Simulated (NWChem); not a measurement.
```tsv
	SMILES	formula	geometry optimised at
A	N(BF)C	CH5BFN	B3LYP/6-31G* (spherical d)
B	[NH2][Sc]([NH2])[Cl]	ScN2H4Cl	PBE-D3(BJ)/def2-SVP
C	O[Si]([SiH3])(Cl)Cl	Si2H4OCl2	PBE-D3(BJ)/def2-SVP
D	[SiH3][O][Mg][Cl]	MgSiH3OCl	PBE-D3(BJ)/def2-SVP
```

**Question.** Rank by dipole moment, lowest first, as NWChem gives it at Hartree-Fock/6-31G*. Flexible species stand in one conformer each, which need not be the lowest.

**Answer.** D (0.80 D), C (1.23 D), A (2.41 D), B (3.70 D)
